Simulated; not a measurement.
Zero-point energy: PBE against PBE0 for 7 period-3 main-group species (kcal/mol; each level at its own relaxed geometries; where no basis is named, def2-TZVP; DFT functionals carry a dispersion term only where D3 is named).

| species | quantity | PBE |
|---|---|---|
| C2H6F2Si (SMILES C[SiH2]C(F)F), singlet | harmonic zero-point energy | 46.06 |
| Cl2H6Si3 (SMILES [SiH3][Si]([SiH3])(Cl)Cl), singlet | harmonic zero-point energy | 32.66 |
| Al2H4O2 (SMILES [OH][AlH][O][AlH2]), singlet | harmonic zero-point energy | 23.41 |
| CH10Si3 (SMILES C[SiH]([SiH3])[SiH3]), singlet | harmonic zero-point energy | 57.91 |
| C2H3FSi2, F[SiH2]C1=[Si]=C1 (Cs), singlet | harmonic zero-point energy | 24.89 |
| C2H7AlO (SMILES C[O][AlH][CH3]), singlet | harmonic zero-point energy | 51.21 |
| CH5NSi2 (SMILES [SiH3]C1=N[SiH2]1), singlet | harmonic zero-point energy | 30.69 |

Task: Predict the sign and size of the difference between PBE and PBE0 for these rows.

Result: Over these rows PBE lies above PBE0 in 0 and below it in 7. Mean signed difference -1.29 kcal/mol (median -1.19), mean absolute 1.29 kcal/mol. Range: -1.77 (CH10Si3 (SMILES C[SiH]([SiH3])[SiH3]), singlet) to -0.80 (Al2H4O2 (SMILES [OH][AlH][O][AlH2]), singlet); the mean absolute value is 3.3 % of the mean PBE0 value.

```
species                                                                quantity    PBE   PBE0  PBE − PBE0
---------------------------------------------------  --------------------------  -----  -----  ----------
CH10Si3 (SMILES C[SiH]([SiH3])[SiH3]), singlet       harmonic zero-point energy  57.91  59.68       -1.77
C2H6F2Si (SMILES C[SiH2]C(F)F), singlet              harmonic zero-point energy  46.06  47.69       -1.62
C2H7AlO (SMILES C[O][AlH][CH3]), singlet             harmonic zero-point energy  51.21  52.80       -1.59
CH5NSi2 (SMILES [SiH3]C1=N[SiH2]1), singlet          harmonic zero-point energy  30.69  31.88       -1.19
Cl2H6Si3 (SMILES [SiH3][Si]([SiH3])(Cl)Cl), singlet  harmonic zero-point energy  32.66  33.75       -1.09
C2H3FSi2, F[SiH2]C1=[Si]=C1 (Cs), singlet            harmonic zero-point energy  24.89  25.84       -0.95
Al2H4O2 (SMILES [OH][AlH][O][AlH2]), singlet         harmonic zero-point energy  23.41  24.21       -0.80
```

PBE0 is itself an approximate functional, so these are differences between two approximations. How the rows were picked: each rests on the lowest structure that PBE0 found for a species, here main-group singlets alone, and only if it has the bonds drawn (isomer and cluster sets apart). 305 such values of this class stand on points that pass the checks (modes over 15 cm⁻¹, clear bonding, no singlet with degenerate open orbitals and, where defined, T1 under 0.022 for singlets or 0.03 for open shells and <S²> within 0.1 of the pure value); species with a large T1 in CCSD(T) are not taken. For 292 of them PBE reaches like points (same bonds, angles within 12°, torsions within 30°, angle sums at three-coordinate atoms within 8°) that pass too; the other 13 are left out, so the spread may be understated. These 7, one a species, are a random draw from those not tabulated elsewhere. Differences are taken before rounding.
